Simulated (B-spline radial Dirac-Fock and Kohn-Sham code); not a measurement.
Po⁴⁹⁺: scattering cross sections and density moments

System: the Po⁴⁹⁺ ion, [Ar] 3d10 4s2 4p5.

Input file task.json (cfg lists n, l and occupation; rrms is the nuclear radius in fm):

```json
{"items": [{
  "Z": 84,
  "q": 49,
  "cfg": [[1, 0, 2], [2, 0, 2], [2, 1, 6], [3, 0, 2], [3, 1, 6], [3, 2, 10], [4, 0, 2], [4, 1, 5]],
  "A": 209,
  "rrms": 5.5628,
  "do": ["scatter"],
  "s": [0.0, 0.05, 0.1, 0.15, 0.2, 0.25, 0.3, 0.35, 0.4, 0.45, 0.5, 0.6, 0.7, 0.8, 0.9, 1.0, 1.1, 1.2, 1.4, 1.6, 1.8, 2.0, 2.5, 3.0, 3.5, 4.0, 5.0, 6.0],
  "pz": [0, 0.1, 0.15, 0.21, 0.31, 0.45, 0.65, 0.95, 1.4, 2.0, 2.9, 4.3, 6.2, 9.0, 13.0, 19.0, 28.0, 41.0, 59.0, 86.0, 120.0],
  "hv_scatter": [2000, 5000, 17479.3, 30000, 50000, 100000, 200000, 1000000]
}]}
```

Run with: `python xray_run.py task.json out`

These are calculated numbers from a radial B-spline solver; the model is relativistic Hartree-Fock (Dirac-Fock) wave functions, averaged over the configuration.

| Quantity | Value |
| --- | --- |
| Sum of ⟨r⟩ | 5.743 bohr |
| Sum of ⟨r²⟩ | 1.479 bohr² |
| Sum of ⟨1/r⟩ | 577.64 per bohr |
| Langevin diamagnetic susceptibility | -1.17 × 10⁻⁶ cm³/mol |
| Lamb shielding (α²/3)Σ⟨1/r⟩ | 10250 ppm |

Coherent scattering is the Thomson cross section weighted by f₀², without anomalous dispersion; incoherent scattering is Klein-Nishina weighted by S. The Lamb formula is the non-relativistic shielding expression. Electron correlation is left out. A dash stands where the photon energy is too low for the approximation behind that column; near and below the binding energies the other columns are rough too.

```tsv
hν (keV)	coherent (b)	incoherent (b)	incoherent per electron (b)
2	808.4	–	–
5	775.7	–	–
17.4793	509.8	3.962	0.113
30	313.6	6.751	0.193
50	165.5	9.413	0.269
100	59.11	11.93	0.341
200	18.26	11.99	0.343
1000	0.9155	7.223	0.206
```

Incoherent scattering overtakes coherent scattering between 200 and 1000 keV.
